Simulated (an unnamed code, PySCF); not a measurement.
Dimer: HF (SMILES F) (first 2 atoms) with CHF3 (SMILES FC(F)F); geometry from B3LYP-D3(BJ)/def2-TZVP, rigid monomers moved along the line of their centres of mass till H2···F3 is 2.84 Å.
(charge 0, multiplicity 1):
| atom | x (Å) | y (Å) | z (Å) |
|---|---|---|---|
| F | 0.2502 | 0.2326 | -0.1442 |
| H | -0.0247 | 0.9142 | 0.4229 |
| F | -0.2100 | 1.1013 | 3.2507 |
| C | 0.1743 | -0.0738 | 3.8155 |
| F | -0.8656 | -0.5570 | 4.4988 |
| F | 1.1680 | 0.1889 | 4.6669 |
| H | 0.4924 | -0.7670 | 3.0382 |

Interaction energies are E(AB) − E(A) − E(B) at the monomers' geometry in the complex; basis-set methods are counterpoise corrected.

Cores are frozen in the correlated methods. CBS(a, b) extrapolates the correlation energy as X⁻³ and adds the Hartree–Fock energy of set b.

Run with the unnamed code; PySCF for the dispersion terms.

PBE/def2-TZVPPD gives -5.8 kJ/mol for the interaction energy.

**Question.** How do the other levels lie against it? Give each less PBE: PBE-D3(BJ)/def2-TZVPPD, r2SCAN/def2-TZVPPD, B3LYP/def2-TZVPPD, wB97M-V/def2-TZVPPD, MP2/CBS(aug-cc-pVDZ, aug-cc-pVTZ), MP2/CBS(aug-cc-pVDZ, aug-cc-pVTZ) + ΔCCSD(T)/aug-cc-pVDZ.

**Answer.** PBE-D3(BJ)/def2-TZVPPD -1.1; r2SCAN/def2-TZVPPD -0.4; B3LYP/def2-TZVPPD 1.0; wB97M-V/def2-TZVPPD -0.6; MP2/CBS(aug-cc-pVDZ, aug-cc-pVTZ) -0.6; MP2/CBS(aug-cc-pVDZ, aug-cc-pVTZ) + ΔCCSD(T)/aug-cc-pVDZ -0.7 kJ/mol. 1 of 6 lie above PBE; the widest gap is to PBE-D3(BJ)/def2-TZVPPD.
